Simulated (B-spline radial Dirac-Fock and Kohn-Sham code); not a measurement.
Auger decay of the 3p3/2 hole in Fm²⁺

System: fermium as Fm²⁺, [Rn] 5f12, inside a Watson sphere of charge -2 and radius 2.2 Å (a model of the Madelung potential; inside it an electron's potential energy is raised by 13.1 eV).

The run's input, task.json:

```json
{"items": [{
  "Z": 100,
  "q": 2,
  "cfg": [[1, 0, 2], [2, 0, 2], [2, 1, 6], [3, 0, 2], [3, 1, 6], [3, 2, 10], [4, 0, 2], [4, 1, 6], [4, 2, 10], [4, 3, 14], [5, 0, 2], [5, 1, 6], [5, 2, 10], [5, 3, 12], [6, 0, 2], [6, 1, 6]],
  "A": 257,
  "rrms": 5.8852,
  "watson": [-2, 2.2],
  "do": ["binding", "quiet", "decay"],
  "holes": ["K", "L1", "L2", "L3", "M1", "M2", "M3", "M4", "M5", "N1", "N2", "N3", "N4", "N5", "N6", "N7"]
}]}
```

Run with: `python xray_run.py task.json out`

Calculated with a radial B-spline solver, using a relativistic independent-particle model: LDA orbitals of the hole state, radiative multipoles to third order, Auger rates from the Coulomb interaction with a continuum orbital, Dirac-Fock energies. Kinetic energies are configuration averages from the vacuum level; the two-hole energies are estimated from single-hole states.

| transition | kinetic energy (eV) | width (meV) | share (%) |
| --- | --- | --- | --- |
| M3-M4N6 | – | 61.8 | 0.5 |
| M3-M5N6 | – | 2970 | 24.8 |
| M3-M5N7 | – | 3600 | 30.1 |
| M3-M4O3 | 352.4 | 149 | 1.3 |
| M3-M5O1 | 430.8 | 348 | 2.9 |
| M3-M5O2 | 514.9 | 384 | 3.2 |
| M3-M5O3 | 612.9 | 347 | 2.9 |
| M3-M5O4 | 737.9 | 119 | 1.0 |
| M3-M5O5 | 753.1 | 180 | 1.5 |
| M3-M5P1 | 834.9 | 66.3 | 0.6 |
| M3-M5O6 | 891.8 | 179 | 1.5 |
| M3-M5O7 | 894.2 | 200 | 1.7 |
| M3-N1N3 | 2032.3 | 91.6 | 0.8 |
| M3-N2N3 | 2226.7 | 120 | 1.0 |
| M3-N3N3 | 2602.9 | 144 | 1.2 |
| M3-N1N7 | – | 64.9 | 0.5 |
| M3-N3N4 | 2915.5 | 219 | 1.8 |
| M3-N3N5 | 2985.8 | 280 | 2.3 |
| M3-N2N7 | – | 77.2 | 0.6 |
| M3-N3N6 | – | 220 | 1.8 |
| M3-N3N7 | – | 250 | 2.1 |
| M3-N4N7 | – | 72.0 | 0.6 |
| M3-N6N7 | – | 268 | 2.2 |
| M3-N7N7 | – | 107 | 0.9 |

A dash stands for an energy that rests on an unreliable hole state.

Coster-Kronig rates are the weakest part of this model and often come out 1.5 to 2.5 times too large. The listed channels hold 88 % of the non-radiative rate. Summed by principal shells, of 11.9 eV in all: MMN 55.9 %, MNN 18.4 %, MMO 17.8 %, MNO 5.3 %, MMP 1.8 %, MNP 0.4 %.
